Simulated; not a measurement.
Values are calculated unless marked as measured or tabulated.
Species: Ra2+. Configuration: [Rn].

Code: a radial shooting solver on a logarithmic mesh with Libxc functionals. Model: scalar-relativistic Kohn-Sham, Slater X-alpha with alpha = 1.026, spin-polarised, spherical densities, finite nucleus; Fermi nuclear charge, rms radius 5.7211 fm.

Energy parts (Ry):
part                    energy
total              -50332.2001
kinetic             58120.7590
electron-nucleus  -126116.1293
Hartree             18948.4266
exchange            -1285.2564

Orbitals (lengths in bohr, moments of r in powers of bohr; r(max) is where P^2 peaks; r(90%) holds 90 % of the orbital's charge):
| orbital | occ. | eigenvalue (Ry) | <r^2> | r(90%) | r(max) |
|---|---|---|---|---|---|
| 1s | 2 | -7686.668 | 0.0002955 | 0.0268 | 0.008774 |
| 2s | 2 | -1419.914 | 0.004429 | 0.0952 | 0.05154 |
| 2p | 6 | -1199.236 | 0.003869 | 0.0918 | 0.04350 |
| 3s | 2 | -355.0441 | 0.02830 | 0.231 | 0.1454 |
| 3p | 6 | -292.8749 | 0.02982 | 0.240 | 0.1469 |
| 3d | 10 | -235.0913 | 0.02471 | 0.225 | 0.1197 |
| 4s | 2 | -88.94579 | 0.1317 | 0.489 | 0.3242 |
| 4p | 6 | -68.49271 | 0.1518 | 0.528 | 0.3440 |
| 4d | 10 | -46.58433 | 0.1663 | 0.563 | 0.3472 |
| 4f | 14 | -22.84852 | 0.1707 | 0.593 | 0.3041 |
| 5s | 2 | -19.76509 | 0.5837 | 1.02 | 0.6816 |
| 5p | 6 | -13.57075 | 0.7411 | 1.16 | 0.7554 |
| 5d | 10 | -6.74928 | 1.070 | 1.42 | 0.8642 |
| 6s | 2 | -3.88806 | 2.922 | 2.30 | 1.482 |
| 6p | 6 | -2.42764 | 4.323 | 2.82 | 1.766 |

The highest occupied level is 6p at -33.030 eV. The electron density at the nucleus is 4.857e+06 e/bohr^3 (large components only). Summed over all electrons, <r^2> = 53.84 bohr^2, which gives a Langevin (diamagnetic) susceptibility term of -42.6 x 10^-6 cm^3/mol. The density falls to 0.001 e/bohr^3 at r = 3.76 bohr.

The calculation behind this needed 0.25 s of wall time on one thread (processor not recorded).
